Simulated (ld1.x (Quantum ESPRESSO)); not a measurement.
Which change was made? (Cf, TM)

- Element: californium
- Generator: ld1.x (Quantum ESPRESSO) 7.5
- Type: norm-conserving Troullier–Martins (Kleinman–Bylander form)
- Functional: PBE
- Relativity: scalar-relativistic
- Frozen core: [Xe] 4f14 5d10
- Valence charge: 20
- Reference configuration: 5f9 6s2 6p6 6d0 7s0 7p0 (charge +3)
- Partial waves: 6p (bound): rc 1.75 bohr; 6d (bound, empty): rc 3.25 bohr; 5f (bound): rc 1.10 bohr; 6s (bound): rc 1.50 bohr
- Local potential: the s channel
- Core correction: a·sin(br)/r model core, default radius (core density twice the valence density)

Cutoffs, loose and tight: the cutoffs (Ry, on a coarse ladder) from which the occupation-weighted sum of valence levels, in a spherical-Bessel basis at the reference potential, stays within 10 and 1 mRy of its value at 400 Ry. They do not see the model core or the augmentation charge, which bear on the density cutoff. Test errors are all-electron minus pseudo excitation energies from the reference, over the configurations 5f10 6s2 6p6 6d0 7s2 7p0; 5f10 6s2 6p6 6d0 7s1 7p0; 5f10 6s2 6p6 6d0 7s0 7p0; 5f10 6s2 6p6 6d0 7s0 7p2; 5f10 6s2 6p6 6d0 7s0 7p1; 5f9 6s2 6p6 6d0 7s2 7p0; 5f10 6s2 6p6 6d0.5 7s1.5 7p0; variants that change the core or the reference have their own tests. The largest error is taken over the tests solved by every variant that gives reliable tests at all, those not shown here included: 5f10 6s2 6p6 6d0 7s0 7p0; 5f10 6s2 6p6 6d0 7s0 7p1; 5f10 6s2 6p6 6d0 7s0 7p2; 5f10 6s2 6p6 6d0 7s1 7p0; 5f10 6s2 6p6 6d0 7s2 7p0.

The base gives: outcome: generated; cutoff, loose: 180 Ry; cutoff, tight: 230 Ry; bound ghosts: none; largest test error (meV): +121.

(1) After one change the result is: outcome: generated; cutoff, loose: 140 Ry; cutoff, tight: 200 Ry; bound ghosts: none; largest test error (meV): +127. Which change was it?
A. wave 5f (bound): rc 1.10 bohr becomes 5f (bound): rc 0.88 bohr
B. wave 5f (bound): rc 1.10 bohr becomes 5f (bound): rc 1.48 bohr
C. wave 5f (bound): rc 1.10 bohr becomes 5f (bound): rc 1.64 bohr
D. wave 5f (bound): rc 1.10 bohr becomes 5f (bound): rc 0.70 bohr

## Answers

(1) B. The others give: wave 5f (bound): rc 1.10 bohr becomes 5f (bound): rc 0.88 bohr → outcome: generated; cutoff, loose: 260 Ry; cutoff, tight: 300 Ry; bound ghosts: none; largest test error (meV): +114 | wave 5f (bound): rc 1.10 bohr becomes 5f (bound): rc 0.70 bohr → outcome: failed: run_pseudo: Errors in PS-KS equation | wave 5f (bound): rc 1.10 bohr becomes 5f (bound): rc 1.64 bohr → outcome: generated; cutoff, loose: 120 Ry; cutoff, tight: 200 Ry; bound ghosts: none; largest test error (meV): +132.

Cost: 5 timed runs behind this (1 unconverged or failed) lasted 0.84 to 3.2 s of wall time each (median 3.2 s), on one thread (processor not recorded).
